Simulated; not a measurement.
Values are calculated unless marked as measured or tabulated.
Problem. These are the eigenvalues of the occupied orbitals of an atom or ion with whole-number occupations (hartree). Code: a radial shooting solver on a logarithmic mesh with Libxc functionals. Model: scalar-relativistic Kohn-Sham, PBEsol, spin-polarised, spherical densities, finite nucleus; Fermi nuclear charge, rms radius of each element as measured or else 0.836 A^(1/3) + 0.57 fm.

orbital  eigenvalue
1s up     -4109.286
1s down   -4109.264
2s up     -900.7205
2s down   -899.6204
2p up     -785.3388
2p down   -784.4071
3s up     -339.4544
3s down   -338.1256
3p up     -306.4522
3p down   -305.1484
3d up     -280.0090

Which element is it, and in what charge state? The configuration may be excited. Open shells, if any, are filled with parallel spins first.

Solution. Z = 89, actinium, charge +66: Ac66+ in [Ar] 3d5. The list shows which subshells hold electrons but not how many an open one holds; the 1s level, -4109.3 hartree, gives Z - s = 90.7 by -(Z - s)^2/2, which with screening and relativity narrows Z to a few neighbours, and the depths of the outer levels then fix element, charge and occupations together.

The run behind this needed 0.16 s of wall time on one thread (processor not recorded).
